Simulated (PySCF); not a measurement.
**Relativistic effects on the NMR shieldings of `[NH2][Sn]([NH2])([NH2])[NH2]`, H8N4Sn**

Bonds: Sn1-N2 2.037 Å, Sn1-N5 2.037 Å, Sn1-N8 2.037 Å, Sn1-N11 2.037 Å. N2 carries H3, H4; N5 carries H6, H7; N8 carries H9, H10; N11 carries H12, H13.

Calculated values (PySCF 2.14 with density-fitted X2C routines): GIAO shieldings, PBE0/pcSseg-1 (x2c-TZVPall-2c with s functions decontracted on Sn), isolated molecule, finite nuclei, structure from PBE0-D3(BJ)/def2-SVP.

Equivalent atoms are averaged.

Isotropic shieldings, spin-free X2C:
| atoms | σ (ppm) |
| --- | --- |
| Sn1 | 2518 |
| N2/N5/N8/N11 | 257.1 |
| H3/H4/H6/H7/H9/H10/H12/H13 | 31.48 |

Problem. Give the shieldings of the two-component calculation and the changes.

Solution. 
```json
{"atoms": "Sn1", "place against the nearest atom past Zn": "itself", "spin change": "+844", "σ, full (ppm)": "3362"}
{"atoms": "N2/N5/N8/N11", "place against the nearest atom past Zn": "bonded", "spin change": "+0.3", "σ, full (ppm)": "257.4"}
{"atoms": "H3/H4/H6/H7/H9/H10/H12/H13", "place against the nearest atom past Zn": "2 bonds away", "spin change": "-0.04", "σ, full (ppm)": "31.44"}
```

Spin change: spin–orbit X2C less spin-free X2C; at a heavy nucleus it also holds the spin-dependent field terms, which shield all compounds of the element alike (a few ppm at F already). At H3/H4/H6/H7/H9/H10/H12/H13 (2 bonds away): deshielded by 0.04 ppm, so its chemical shift rises against a spin-free estimate.

Problem. How much does spin–orbit coupling lower the total energy, and what happens to the HOMO–LUMO gap?

Solution. With screened-nuclear spin–orbit coupling the energy falls by 22.5 eV, nearly all of it in the cores of the heavy atoms; the gap stays at 6.80 eV.

Run times: of two timed runs behind this (inputs of 13 atoms), the shorter took 33 s of wall time and the longer 86 s, on one thread of AMD EPYC 7B13. The hosts were shared, so the times are rough.
